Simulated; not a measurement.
def2 core potentials replace the inner electrons of Sb.

**Ga19Sb19H44 rod of 8 cages (charge 0, multiplicity 1)**

All values below come from PBE-D3(BJ)/def2-SVP run with an electronic-structure code.

```yaml
HOMO: -4.74 eV
dipole_moment: 8.750 e·Å
LUMO: -3.63 eV
HOMO–LUMO gap: 1.12 eV
total_energy: -1119859.69 eV
```

Bonded distances (Å): Ga1–Sb2 2.671, Ga1–Sb3 2.631, Ga1–Sb4 2.751, Ga1–H39 1.584, Sb2–Ga5 2.749, Sb2–Ga7 2.626, Sb2–H40 1.730, Sb3–Ga6 2.759, Sb3–Ga8 2.631, Sb3–Ga9 2.682, Sb4–Ga10 2.628, Sb4–Ga11 2.672, Sb4–H41 1.729, Ga5–Sb12 2.637, Ga5–Sb19 2.665, Ga5–H42 1.584, Ga6–Sb12 2.690, Ga6–H43 1.582, Ga6–H44 1.583, Ga7–Sb13 2.626, Ga7–Sb14 2.722, Ga7–Sb20 2.650, Ga8–Sb13 2.671, Ga8–Sb15 2.751, Ga8–H45 1.584, Ga9–Sb16 2.777, Ga9–H46 1.582, Ga9–H47 1.582, Ga10–Sb14 2.661, Ga10–Sb15 2.628, Ga10–Sb21 2.714, Ga11–Sb16 2.633, Ga11–Sb22 2.752, Ga11–H48 1.582, Sb12–Ga17 2.637, Sb12–Ga23 2.733, Sb13–Ga17 2.748, Sb13–H49 1.730, Sb14–H50 1.721, Sb14–H51 1.721, Sb15–Ga18 2.671, Sb15–H52 1.729, Sb16–Ga18 2.633, Sb16–Ga25 2.678, Ga17–Sb27 2.665, Ga17–H53 1.584, Ga18–Sb28 2.751, Ga18–H54 1.582, Sb19–Ga24 2.644, Sb19–Ga29 2.750, Sb19–H55 1.726, Sb20–Ga24 2.760, Sb20–H56 1.725, Sb20–H57 1.724, Sb21–Ga26 2.667, Sb21–H58 1.720, Sb21–H59 1.720, Sb22–Ga26 2.636, Sb22–Ga30 2.668, Sb22–H60 1.728, Ga23–Sb31 2.698, Ga23–H61 1.583, Ga23–H62 1.583, Ga24–Sb27 2.644, Ga24–H63 1.581, Ga25–Sb32 2.791, Ga25–H64 1.579, Ga25–H65 1.579, Ga26–Sb28 2.636, Ga26–Sb35 2.693, Sb27–Ga33 2.750, Sb27–H66 1.725, Sb28–Ga34 2.668, Sb28–H67 1.728, Ga29–Sb31 2.683, Ga29–H68 1.583, Ga29–H69 1.584, Ga30–Sb32 2.649, Ga30–Sb36 2.738, Ga30–H70 1.579, Sb31–Ga33 2.683, Sb31–H71 1.725, Sb32–Ga34 2.649, Sb32–H72 1.727, Ga33–H73 1.583, Ga33–H74 1.584, Ga34–Sb38 2.737, Ga34–H75 1.579, Sb35–Ga37 2.695, Sb35–H76 1.717, Sb35–H77 1.717, Sb36–Ga37 2.675, Sb36–H78 1.718, Sb36–H79 1.718, Ga37–Sb38 2.675, Ga37–H80 1.574, Sb38–H81 1.718, Sb38–H82 1.718. Angles (°): Sb2–Ga1–Sb3 109.4, Sb2–Ga1–Sb4 109.7, Sb2–Ga1–H39 112.2, Sb3–Ga1–Sb4 105.0, Sb3–Ga1–H39 117.8, Sb4–Ga1–H39 101.9, Ga1–Sb2–Ga5 112.4, Ga1–Sb2–Ga7 110.9, Ga1–Sb2–H40 107.7, Ga5–Sb2–Ga7 107.2, Ga5–Sb2–H40 116.3, Ga7–Sb2–H40 101.8, Ga1–Sb3–Ga6 105.6, Ga1–Sb3–Ga8 114.3, Ga1–Sb3–Ga9 110.3, Ga6–Sb3–Ga8 105.7, Ga6–Sb3–Ga9 110.4, Ga8–Sb3–Ga9 110.2, Ga1–Sb4–Ga10 109.6, Ga1–Sb4–Ga11 110.8, Ga1–Sb4–H41 116.6, Ga10–Sb4–Ga11 110.1, Ga10–Sb4–H41 101.9, Ga11–Sb4–H41 107.4, Sb2–Ga5–Sb12 102.9, Sb2–Ga5–Sb19 110.4, Sb2–Ga5–H42 102.5, Sb12–Ga5–Sb19 111.0, Sb12–Ga5–H42 117.2, Sb19–Ga5–H42 111.9, Sb3–Ga6–Sb12 108.9, Sb3–Ga6–H43 102.5, Sb3–Ga6–H44 102.5, Sb12–Ga6–H43 108.5, Sb12–Ga6–H44 108.4, H43–Ga6–H44 124.9, Sb2–Ga7–Sb13 111.2, Sb2–Ga7–Sb14 107.6, Sb2–Ga7–Sb20 110.5, Sb13–Ga7–Sb14 107.7, Sb13–Ga7–Sb20 110.5, Sb14–Ga7–Sb20 109.2, Sb3–Ga8–Sb13 109.5, Sb3–Ga8–Sb15 105.1, Sb3–Ga8–H45 117.8, Sb13–Ga8–Sb15 109.6, Sb13–Ga8–H45 112.2, Sb15–Ga8–H45 101.9, Sb3–Ga9–Sb16 108.8, Sb3–Ga9–H46 109.7, Sb3–Ga9–H47 109.7, Sb16–Ga9–H46 101.0, Sb16–Ga9–H47 100.9, H46–Ga9–H47 125.0, Sb4–Ga10–Sb14 109.1, Sb4–Ga10–Sb15 110.4, Sb4–Ga10–Sb21 108.9, Sb14–Ga10–Sb15 108.9, Sb14–Ga10–Sb21 110.6, Sb15–Ga10–Sb21 108.8, Sb4–Ga11–Sb16 108.4, Sb4–Ga11–Sb22 109.2, Sb4–Ga11–H48 112.4, Sb16–Ga11–Sb22 106.1, Sb16–Ga11–H48 118.0, Sb22–Ga11–H48 102.0, Ga5–Sb12–Ga6 112.4, Ga5–Sb12–Ga17 113.1, Ga5–Sb12–Ga23 105.2, Ga6–Sb12–Ga17 112.5, Ga6–Sb12–Ga23 107.7, Ga17–Sb12–Ga23 105.2, Ga7–Sb13–Ga8 110.8, Ga7–Sb13–Ga17 107.1, Ga7–Sb13–H49 101.8, Ga8–Sb13–Ga17 112.5, Ga8–Sb13–H49 107.7, Ga17–Sb13–H49 116.3, Ga7–Sb14–Ga10 111.8, Ga7–Sb14–H50 116.0, Ga7–Sb14–H51 116.0, Ga10–Sb14–H50 107.7, Ga10–Sb14–H51 107.6, H50–Sb14–H51 96.5, Ga8–Sb15–Ga10 109.6, Ga8–Sb15–Ga18 110.7, Ga8–Sb15–H52 116.5, Ga10–Sb15–Ga18 110.2, Ga10–Sb15–H52 101.9, Ga18–Sb15–H52 107.4, Ga9–Sb16–Ga11 106.8, Ga9–Sb16–Ga18 107.0, Ga9–Sb16–Ga25 106.6, Ga11–Sb16–Ga18 114.3, Ga11–Sb16–Ga25 110.8, Ga18–Sb16–Ga25 110.9, Sb12–Ga17–Sb13 102.9, Sb12–Ga17–Sb27 110.9, Sb12–Ga17–H53 117.2, Sb13–Ga17–Sb27 110.5, Sb13–Ga17–H53 102.6, Sb27–Ga17–H53 111.8, Sb15–Ga18–Sb16 108.3, Sb15–Ga18–Sb28 109.3, Sb15–Ga18–H54 112.5, Sb16–Ga18–Sb28 106.1, Sb16–Ga18–H54 118.0, Sb28–Ga18–H54 102.1, Ga5–Sb19–Ga24 116.0, Ga5–Sb19–Ga29 111.2, Ga5–Sb19–H55 106.1, Ga24–Sb19–Ga29 107.5, Ga24–Sb19–H55 103.5, Ga29–Sb19–H55 112.5, Ga7–Sb20–Ga24 114.9, Ga7–Sb20–H56 104.2, Ga7–Sb20–H57 104.3, Ga24–Sb20–H56 117.7, Ga24–Sb20–H57 117.6, H56–Sb20–H57 95.5, Ga10–Sb21–Ga26 112.6, Ga10–Sb21–H58 115.0, Ga10–Sb21–H59 115.0, Ga26–Sb21–H58 108.1, Ga26–Sb21–H59 108.1, H58–Sb21–H59 96.8, Ga11–Sb22–Ga26 111.8, Ga11–Sb22–Ga30 110.2, Ga11–Sb22–H60 116.9, Ga26–Sb22–Ga30 109.2, Ga26–Sb22–H60 102.3, Ga30–Sb22–H60 106.1, Sb12–Ga23–Sb31 102.4, Sb12–Ga23–H61 105.1, Sb12–Ga23–H62 105.1, Sb31–Ga23–H61 109.0, Sb31–Ga23–H62 109.0, H61–Ga23–H62 124.0, Sb19–Ga24–Sb20 103.6, Sb19–Ga24–Sb27 105.9, Sb19–Ga24–H63 119.2, Sb20–Ga24–Sb27 103.5, Sb20–Ga24–H63 103.1, Sb27–Ga24–H63 119.2, Sb16–Ga25–Sb32 102.6, Sb16–Ga25–H64 111.0, Sb16–Ga25–H65 111.0, Sb32–Ga25–H64 100.8, Sb32–Ga25–H65 100.8, H64–Ga25–H65 126.4, Sb21–Ga26–Sb22 107.3, Sb21–Ga26–Sb28 107.3, Sb21–Ga26–Sb35 110.8, Sb22–Ga26–Sb28 109.4, Sb22–Ga26–Sb35 110.9, Sb28–Ga26–Sb35 111.1, Ga17–Sb27–Ga24 116.0, Ga17–Sb27–Ga33 111.1, Ga17–Sb27–H66 106.1, Ga24–Sb27–Ga33 107.6, Ga24–Sb27–H66 103.5, Ga33–Sb27–H66 112.4, Ga18–Sb28–Ga26 111.8, Ga18–Sb28–Ga34 110.2, Ga18–Sb28–H67 116.9, Ga26–Sb28–Ga34 109.2, Ga26–Sb28–H67 102.3, Ga34–Sb28–H67 106.1, Sb19–Ga29–Sb31 95.6, Sb19–Ga29–H68 103.9, Sb19–Ga29–H69 104.5, Sb31–Ga29–H68 112.0, Sb31–Ga29–H69 112.2, H68–Ga29–H69 123.8, Sb22–Ga30–Sb32 104.5, Sb22–Ga30–Sb36 106.0, Sb22–Ga30–H70 114.5, Sb32–Ga30–Sb36 109.0, Sb32–Ga30–H70 118.0, Sb36–Ga30–H70 104.2, Ga23–Sb31–Ga29 117.7, Ga23–Sb31–Ga33 117.6, Ga23–Sb31–H71 102.7, Ga29–Sb31–Ga33 114.1, Ga29–Sb31–H71 100.1, Ga33–Sb31–H71 100.1, Ga25–Sb32–Ga30 112.0, Ga25–Sb32–Ga34 112.1, Ga25–Sb32–H72 115.1, Ga30–Sb32–Ga34 113.7, Ga30–Sb32–H72 101.6, Ga34–Sb32–H72 101.6, Sb27–Ga33–Sb31 95.6, Sb27–Ga33–H73 103.9, Sb27–Ga33–H74 104.5, Sb31–Ga33–H73 112.0, Sb31–Ga33–H74 112.2, H73–Ga33–H74 123.8, Sb28–Ga34–Sb32 104.4, Sb28–Ga34–Sb38 106.0, Sb28–Ga34–H75 114.5, Sb32–Ga34–Sb38 109.0, Sb32–Ga34–H75 118.0, Sb38–Ga34–H75 104.2, Ga26–Sb35–Ga37 117.9, Ga26–Sb35–H76 110.8, Ga26–Sb35–H77 111.0, Ga37–Sb35–H76 109.1, Ga37–Sb35–H77 109.1, H76–Sb35–H77 96.9, Ga30–Sb36–Ga37 123.5, Ga30–Sb36–H78 113.1, Ga30–Sb36–H79 111.5, Ga37–Sb36–H78 105.4, Ga37–Sb36–H79 103.3, H78–Sb36–H79 96.3, Sb35–Ga37–Sb36 99.2, Sb35–Ga37–Sb38 99.2, Sb35–Ga37–H80 115.5, Sb36–Ga37–Sb38 99.4, Sb36–Ga37–H80 119.8, Sb38–Ga37–H80 119.8, Ga34–Sb38–Ga37 123.5, Ga34–Sb38–H81 113.0, Ga34–Sb38–H82 111.5, Ga37–Sb38–H81 105.4, Ga37–Sb38–H82 103.3, H81–Sb38–H82 96.3.
